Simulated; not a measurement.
The gradient vanishes at this geometry of HfF4 (point group C4v).

```xyz
5

Hf     0.0000     0.0000     0.1820
F      1.9107     0.0000    -0.0455
F      0.0000     1.9107    -0.0455
F     -1.9107     0.0000    -0.0455
F      0.0000    -1.9107    -0.0455
```
Charge 0, spin multiplicity 1.

Question: Minimum or saddle, according to PBE0/def2-TZVP with def2 ECPs, restricted?

Answer: First-order saddle, 171i cm⁻¹. Vibrational wavenumbers (cm⁻¹): 171i, 63, 187, 187, 268, 599, 615, 615, 671. The lowest imaginary mode moves mainly F2, F3, F4, F5. Stepping along it and relaxing lowers the energy by 50.8 kcal/mol: the bonds are kept, in a shape that is tetrahedral (that point against this one: sorted bond angles differing by up to 57°), and the point group is then Td (minimum). Spin–orbit coupling is left out, which matters for heavy atoms.
